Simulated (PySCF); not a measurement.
## Astatine: a sound run and one with changed settings

Sound run: At [Xe] 4f14 5d10 6s2 6p5, At⁺ [Xe] 4f14 5d10 6s2 6p4. Computed with PySCF 2.14 in cc-pVTZ-PP with ECP60MDF, with scalar relativity through the core potential. The sound run starts from symmetry-adapted Hartree-Fock orbitals and uses a fine grid where one is needed.

Changed run: initial guess minao, at most 2 SCF cycles. This setting is unsound on purpose.

| species | method | sound run (hartree) | changed run (hartree) | converged |
| --- | --- | --- | --- | --- |
| At | UHF | -261.36006 | -261.21336 | no |
| At | B3LYP | -262.56003 | -261.52662 | no |
| At | PBE | -262.48852 | -260.94430 | no |
| At⁺ | UHF | -261.02801 | -260.95878 | no |
| At⁺ | B3LYP | -262.18807 | -261.66043 | no |
| At⁺ | PBE | -262.12155 | -261.29926 | no |

The SCF was stopped early; the energies are upper bounds that still move, and correlated levels were skipped or rest on poor orbitals.

Timing: 16 of the runs behind this (PySCF; 6 unconverged or failed) lasted 0.01 to 0.82 s of wall time each (median 0.34 s), on one thread of Arm Neoverse V2. The hosts were shared with other jobs, which can slow a run. Work shared with other runs, such as the integrals, isn't counted.
